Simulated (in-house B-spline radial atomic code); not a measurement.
Settings and results of a run for Th II (Th+) (with a hole in an inner shell). Computed with an all-electron radial atomic-structure program (B-spline basis): Dirac-Kohn-Sham PBE, spherical fractional occupations, Fermi nucleus of rms radius 5.7848 fm.

In the input, a minus or plus after the letter marks the j = l - 1/2 or j = l + 1/2 subshell.

Command:
```bash
python run_scf.py task.json out
```
Settings (nuclear radius in fm, mass in u):
```
Z                90
configuration    1s2 2s2 2p6 3s2 3p6 3d10 4s2 4p6 4d10 4f-5 4f+8 5s2 5p6 5d10 6s2 6p6 6d2 7s2
hamiltonian      dirac
method           pbe,pbe
spin_polarised   False
nucleus          fermi
rms_radius       5.7848
atomic_mass      232.03805
speed_of_light   137.035999084
```

Output (hartree, bohr):
```
 radial grid: 80 intervals, B-splines of order 8, outer radius 60 bohr

 iter        energy (Eh)    residual
    1      -26504.519469    1.37e+00
    2      -26507.578423    1.98e-01
    3      -26509.120642    4.79e-02
    4      -26509.210754    1.97e-02
    5      -26509.215758    5.99e-03
    6      -26509.217483    1.58e-03
    7      -26509.217582    3.68e-04
    8      -26509.217587    4.91e-05
    9      -26509.217587    8.82e-06
   10      -26509.217587    4.58e-07

 total energy                    -26509.21759
 kinetic                           32061.7255
 electron-nucleus                 -67939.6619
 Hartree                            9826.0431
 exchange-correlation               -457.3243

 first-order corrections (not in the total)
   Gaunt                            38.8393
   retardation                      -4.1067
   frequency dependence             -0.8912
   self-energy                      30.8824
   Uehling                          -7.4482
   Wichmann-Kroll                    0.3864
   recoil                            0.0360

 orbital      occ     eigenvalue          <r>       <r^2>       <1/r>     <1/r^3>       r_max    small
 1s1/2      2.000     -4031.4858    0.0141073 0.000278748     117.807           -    0.008453  1.21e-01
 2s1/2      2.000      -748.0482     0.058478  0.00412113     29.6529           -     0.05021  2.84e-02
 2p1/2      2.000      -721.4952     0.047462  0.00284978     29.6302           -     0.03602  2.85e-02
 2p3/2      4.000      -595.3693    0.0574176  0.00401782     22.2136     32619.3     0.04469  2.43e-02
 3s1/2      2.000      -188.6501     0.152123   0.0266377     10.8173           -      0.1416  9.71e-03
 3p1/2      2.000      -176.4433     0.143032   0.0239677     10.7314           -      0.1312  9.67e-03
 3p3/2      4.000      -147.5531     0.160966   0.0301187      8.7763      8019.7      0.1484  8.44e-03
 3d3/2      4.000      -127.8208     0.139004    0.022673     8.67779     1421.98      0.1144  8.33e-03
 3d5/2      6.000      -121.8931      0.14433   0.0243155     8.27422     1108.17       0.119  8.02e-03
 4s1/2      2.000       -48.3912       0.3308    0.123653     4.64636           -      0.3152  3.51e-03
 4p1/2      2.000       -42.9028      0.32933    0.123541     4.53998           -      0.3112  3.41e-03
 4p3/2      4.000       -35.3956     0.364905    0.151245     3.86795     2107.16      0.3447  2.94e-03
 4d3/2      4.000       -26.5453     0.362294    0.151269     3.68816     349.467      0.3328  2.74e-03
 4d5/2      6.000       -25.1498     0.373037    0.160139     3.54701     265.474      0.3425  2.62e-03
 4f5/2      5.000       -13.5708     0.363304    0.154723     3.27827     64.8352      0.2924  2.29e-03
 4f7/2      8.000       -13.2111     0.368609    0.159127     3.22545     60.8817      0.2966  2.24e-03
 5s1/2      2.000       -11.1899      0.69068    0.533166     2.06268           -      0.6561  1.12e-03
 5p1/2      2.000        -9.0698     0.719062    0.580375     1.95478           -      0.6758  1.03e-03
 5p3/2      4.000        -7.2993     0.795243     0.70936     1.70768     495.712      0.7455  8.74e-04
 5d3/2      4.000        -4.1579     0.890664    0.899813     1.49284     68.1577      0.8073  6.94e-04
 5d5/2      6.000        -3.8901     0.917278    0.954322     1.44128     51.2029      0.8301  6.60e-04
 6s1/2      2.000        -2.1194      1.49147     2.47955    0.894129           -       1.383  2.89e-04
 6p1/2      2.000        -1.4821      1.65018     3.04997    0.800077           -       1.501  2.37e-04
 6p3/2      4.000        -1.1596      1.85274      3.8474     0.69905     87.9739       1.673  1.90e-04
 6d3/2      0.800        -0.4144      2.59546     7.72111     0.49374     7.29171       2.167  9.63e-05
 6d5/2      1.200        -0.3863      2.69984     8.35862    0.473358     5.31953       2.248  8.90e-05
 7s1/2      2.000        -0.3923      3.57374     14.2485    0.354367           -       3.221  5.27e-05
```

Time taken, with all properties: 1.7 s on 1 thread of Arm Neoverse V1, with other jobs on the host.

For the Dirac Hamiltonian the kinetic term is c α·p + (β - 1)c².
